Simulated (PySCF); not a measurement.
## A PySCF run on AtF⁻

State: ²Σ⁺ (doublet), unpaired electrons σ ↑.

An equivalent input (the run itself took its basis sets from the Basis Set Exchange, started from a PBE0 density and held the occupation σ 8α 7β, πx 4α 4β, πy 4α 4β, δx 1α 1β, δy 1α 1β):

```python
from pyscf import gto, scf
mol = gto.M(atom='At 0 0 0; F 0 0 2.437', basis={'At': 'def2-SVPD', 'F': 'def2-SVPD'}, ecp={'At': 'def2-SVPD'},
            charge=-1, spin=1, verbose=4, symmetry='C2v')
mf = scf.UHF(mol)
mf.irrep_nelec = {'A1': (9, 8), 'A2': (1, 1), 'B1': (4, 4), 'B2': (4, 4)}
mf.conv_tol = 1e-9
mf.max_cycle = 60
mf.diis_space = 10
mf.kernel()
```

The log (some set-up lines and the per-cycle HOMO/LUMO lines removed):

```
******** <class 'pyscf.scf.uhf_symm.SymAdaptedUHF'> ********
method = SymAdaptedUHF
damping factor = 0
level_shift factor = 0
DIIS = <class 'pyscf.scf.diis.CDIIS'>
diis_start_cycle = 1
diis_space = 10
diis_damp = 0
SCF conv_tol = 1e-09
SCF conv_tol_grad = None
SCF max_cycles = 60
number electrons alpha = 18  beta = 17
Set gradient conv threshold to 3.16228e-05
init E= -360.727107840898
cycle= 1 E= -360.739002782964  delta_E= -0.0119  |g|= 0.0448  |ddm|= 0.341
cycle= 2 E= -360.740021104196  delta_E= -0.00102  |g|= 0.0215  |ddm|= 0.0617
cycle= 3 E= -360.740325293753  delta_E= -0.000304  |g|= 0.0116  |ddm|= 0.0274
cycle= 4 E= -360.740474834807  delta_E= -0.00015  |g|= 0.00536  |ddm|= 0.0194
cycle= 5 E= -360.740549481658  delta_E= -7.46e-05  |g|= 0.00449  |ddm|= 0.0122
cycle= 6 E= -360.740652489077  delta_E= -0.000103  |g|= 0.00263  |ddm|= 0.0228
cycle= 7 E= -360.740689658914  delta_E= -3.72e-05  |g|= 0.000872  |ddm|= 0.0182
cycle= 8 E= -360.740692113523  delta_E= -2.45e-06  |g|= 0.000308  |ddm|= 0.00393
cycle= 9 E= -360.740692397603  delta_E= -2.84e-07  |g|= 7.45e-05  |ddm|= 0.0015
cycle= 10 E= -360.74069241101  delta_E= -1.34e-08  |g|= 1.54e-05  |ddm|= 0.000384
cycle= 11 E= -360.740692411372  delta_E= -3.62e-10  |g|= 3.59e-06  |ddm|= 5.69e-05
Extra cycle  E= -360.74069241139  delta_E= -1.86e-11  |g|= 1.84e-06  |ddm|= 7.95e-06
converged SCF energy = -360.74069241139  <S^2> = 0.76358211  2S+1 = 2.0135363
```

Repeating this along the bond gives Re = 2.415 Å and ωe = 294 cm⁻¹.

A point of this curve took 0.32 CPU seconds beside 0.32 for the integrals, on Intel Xeon Platinum 8488C (shared host).

Spin–orbit coupling is left out, which matters for elements this heavy, above all for dissociation energies. The state is the lowest determinant that a PBE0 search found; another state may lie lower at other levels.
